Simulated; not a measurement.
A nudged elastic band was laid between two geometries of GeH4NO (7 atoms, charge -1, multiplicity 1).

Theory: RKS PBE-D4/def2-SVP.

| Property | Result |
| --- | --- |
| movable images | 7 |
| climbing image | yes |
| spring | 5.0 eV/Å² |
| optimiser | quadratic models (default) |
| start path | through a guess of the saddle point |
| force threshold | 0.03 eV/Å |
| iteration limit | 60 |
| end points | relaxed |

Image 0:

```xyz
7
Properties=species:S:1:pos:R:3
N -1.529 -0.462 -0.225
Ge -0.049 0.412 0.238
O 1.555 -0.536 -0.064
H -1.530 -0.470 -1.267
H 0.434 1.810 -0.396
H -0.079 0.693 1.801
H 1.198 -1.447 -0.087
```

Image 8:

```xyz
7
Properties=species:S:1:pos:R:3
N -0.942 -0.324 0.229
Ge 0.644 0.905 0.374
O 1.815 -0.567 0.094
H -1.632 0.116 -0.402
H 0.400 1.409 -1.216
H -1.418 -0.344 1.146
H 1.132 -1.195 -0.225
```

Problem. Which bonds break or form, and what moves?

Solution. Bonds broken: Ge2–H6. Bonds formed: N1–H6.

Problem. What energy profile does the band end with?

Solution. The forces met the threshold. The highest image is number 4 of 0 to 8, 1.87 eV above the first end and 2.65 eV above the last; the last end lies 0.78 eV below the first. Neighbouring images differ by up to 2.0 eV, so the band resolves the path poorly. A vibrational analysis at the climbing image gives one clearly imaginary mode, 1186i cm⁻¹: a first-order saddle point. The orbitals stay closed-shell, which can raise the energy where a bond breaks towards radicals; this wasn't checked here. Limits of this set-up: an anion without diffuse functions, the dipole of an ion depends on the origin.

```json
{"image": "0", "path coordinate (Å)": "0.00", "energy (eV)": "0.00", "Ge2–H6 (Å)": "1.59", "N1–H6 (Å)": "2.75"}
{"image": "1", "path coordinate (Å)": "0.39", "energy (eV)": "0.09", "Ge2–H6 (Å)": "1.59", "N1–H6 (Å)": "2.59"}
{"image": "2", "path coordinate (Å)": "0.77", "energy (eV)": "0.56", "Ge2–H6 (Å)": "1.59", "N1–H6 (Å)": "2.32"}
{"image": "3", "path coordinate (Å)": "1.16", "energy (eV)": "1.38", "Ge2–H6 (Å)": "1.60", "N1–H6 (Å)": "2.01"}
{"image": "4", "path coordinate (Å)": "1.54", "energy (eV)": "1.87", "Ge2–H6 (Å)": "1.66", "N1–H6 (Å)": "1.68"}
{"image": "5", "path coordinate (Å)": "2.23", "energy (eV)": "-0.11", "Ge2–H6 (Å)": "1.99", "N1–H6 (Å)": "1.08"}
{"image": "6", "path coordinate (Å)": "2.92", "energy (eV)": "-0.67", "Ge2–H6 (Å)": "2.53", "N1–H6 (Å)": "1.03"}
{"image": "7", "path coordinate (Å)": "3.61", "energy (eV)": "-0.72", "Ge2–H6 (Å)": "2.52", "N1–H6 (Å)": "1.03"}
{"image": "8", "path coordinate (Å)": "4.30", "energy (eV)": "-0.78", "Ge2–H6 (Å)": "2.53", "N1–H6 (Å)": "1.03"}
```

Problem. What is the geometry of the highest image?

Solution. 
```xyz
7
Properties=species:S:1:pos:R:3
N -1.353 -0.480 0.009
Ge 0.252 0.398 0.380
O 1.771 -0.501 -0.353
H -1.734 -0.307 -0.957
H 0.496 1.764 -0.449
H -1.098 0.515 1.333
H 1.667 -1.390 0.037
```

The band took 26 iterations and roughly 3 core-minutes.

Run time: 3.1 min on 1 CPU thread of a shared host.
